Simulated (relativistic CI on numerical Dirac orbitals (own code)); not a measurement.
# Sensitivity of the levels of Th XL to α and to the nuclear radius

These numbers are calculated, not measured: Dirac-Coulomb-Breit CI, separate exchange-only KLI orbitals for each configuration, derivatives by finite differences, unscaled Slater integrals, QED left out (own radial code, finite nucleus).

Configuration list (outside the closed core [Ar] 3d10 4p6 4d10): 4s²4f⁵, 4s²4f⁴5s, 4s²4f³5s², 4s4f⁴5s², 4f⁵5s². Levels of other configurations are missing.

With x = (α/α₀)² − 1 an excitation energy changes as ω = ω₀ + qx; K = 2q/ω₀ is the relative enhancement. Terms are leading LS components, so labels can repeat. The field-shift factor is F = δν/δ⟨r²⟩ for the transition from the lowest level.

Lowest level 4s²4f⁵ ⁴G°5/2.

| Level | ω₀ (cm⁻¹) | q (cm⁻¹) | K | F (GHz/fm²) |
| --- | --- | --- | --- | --- |
| 4s²4f⁵ ⁶H°7/2 | 63983.5 | 87910 | 2.75 | 7.7 |
| 4s²4f⁵ ⁶H°5/2 | 77168.6 | 81890 | 2.12 | 7.5 |
| 4s²4f⁵ ⁶F°3/2 | 83067.7 | 84070 | 2.02 | 7.78 |
| 4s²4f⁵ ⁶F°1/2 | 93341.2 | 93280 | 2 | 8.66 |
| 4s²4f⁵ ⁶H°9/2 | 98994.0 | 108600 | 2.19 | 9.93 |
| 4s²4f⁵ ²L°15/2 | 105706.9 | 75930 | 1.44 | 7.78 |
| 4s²4f⁵ ⁶H°11/2 | 114070.0 | 100600 | 1.76 | 9.67 |
| 4s²4f⁵ ⁶F°7/2 | 119871.8 | 116200 | 1.94 | 10.9 |
| 4s²4f⁵ ⁴I°13/2 | 120384.2 | 93840 | 1.56 | 9.34 |
| 4s²4f⁵ ⁶F°9/2 | 141010.6 | 114800 | 1.63 | 11.2 |
| 4s²4f⁵ ⁶F°5/2 | 157121.8 | 131200 | 1.67 | 12.7 |
| 4s²4f⁵ ⁴G°11/2 | 161751.9 | 127800 | 1.58 | 12.6 |
| 4s²4f⁵ ⁴I°9/2 | 168539.8 | 151400 | 1.8 | 14.4 |
| 4s²4f⁵ ⁶H°5/2 | 170444.9 | 149300 | 1.75 | 14.3 |
| 4s²4f⁵ ⁴M°15/2 | 172090.9 | 169800 | 1.97 | 15.9 |
| 4s²4f⁵ ⁴F°3/2 | 175381.8 | 167800 | 1.91 | 15.7 |
| 4s²4f⁵ ⁴K°11/2 | 177158.9 | 161200 | 1.82 | 15.3 |
| 4s²4f⁵ ⁶H°13/2 | 179259.0 | 173200 | 1.93 | 16.3 |
| 4s²4f⁵ ⁶P°3/2 | 185216.2 | 107500 | 1.16 | 11.5 |
| 4s²4f⁵ ²P°1/2 | 187100.1 | 154900 | 1.66 | 15 |
| 4s²4f⁵ ⁴M°17/2 | 189037.1 | 161700 | 1.71 | 15.7 |
| 4s²4f⁵ ⁴H°7/2 | 193252.5 | 154700 | 1.6 | 15.1 |
| 4s²4f⁵ ⁴G°7/2 | 199809.1 | 158600 | 1.59 | 15.6 |

At this charge energies of transitions that change n are usually good to better than 1 %, and those within a shell (Δn = 0) to a few per cent. Terms inside the open d or f shell come out 10 to 20 % too wide with unscaled integrals.
